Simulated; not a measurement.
mer-MoBr3(THF)3 (C12H24Br3MoO3). Total charge 0; quartet. Geometry r2SCAN-D4/def2-SVP, basis def2-TZVP.

```
run  HOMO (eV)  LUMO (eV)
  A      -5.35      -1.10
  B      -3.73      -2.22
  C      -4.22      -1.84
  D      -4.32      -1.86
```

In the def2 sets Mo takes a core potential; there is no spin–orbit coupling. Single mean-field runs in def2-TZVP are fitted with def2-universal-jkfit.

HOMO and LUMO are taken over both spins.

The runs used B97M-V, PBE, PBE0, r2SCAN. Estimate which is which.

A PBE0 (25 % exact exchange); B PBE (0 % exact exchange); C r2SCAN (0 % exact exchange); D B97M-V (0 % exact exchange). Exact exchange lowers occupied and raises empty levels; among semilocal functionals meta-GGAs tend to open the gap a little, and such runs are hard to tell apart. The gap grows from 1.51 eV (PBE) to 4.24 eV (PBE0).

Run times: 4 timed runs behind this (inputs of 43 atoms) needed 12 to 18 s of wall time each, on one NVIDIA H100 GPU, with 4 threads of AMD EPYC 7R13. The hosts and some GPUs were shared, and the program was a development build.
